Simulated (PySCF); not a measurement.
# Radial density of Fm⁷⁸⁺ (fermium, charge +78)

r2SCAN0, [Ar] 3d4, high-spin 5D determinant. Calculation: PySCF 2.14, in an even-tempered Gaussian basis (16 s from 28 bohr⁻², ratio 2.5; 13 p from 37 bohr⁻², ratio 2.5; 7 d from 37 bohr⁻², ratio 2.5; 4 f from 130 bohr⁻², ratio 2.7; 3 g from 200 bohr⁻², ratio 2.7); the spin-free X2C one-electron Hamiltonian (Gaussian nucleus).

| r (bohr) | 4πr²ρ (e/bohr) | 4πr²(ρα − ρβ) |
| --- | --- | --- |
| 0.0161 | 126.5 | 0.1753 |
| 0.0270 | 171.8 | 1.7197 |
| 0.0455 | 168.8 | 10.6208 |
| 0.0765 | 101.0 | 32.1514 |
| 0.129 | 107.1 | 29.8016 |
| 0.216 | 14.82 | 3.7831 |
| 0.364 | 0.09821 | 0.0302 |

Densities and radii are taken from the X2C orbitals without a picture-change correction, which distorts them close to the nucleus.

Spin-orbit coupling is strong in this species (close to jj coupling), so the high-spin LS determinant is a model state, not a physical level.
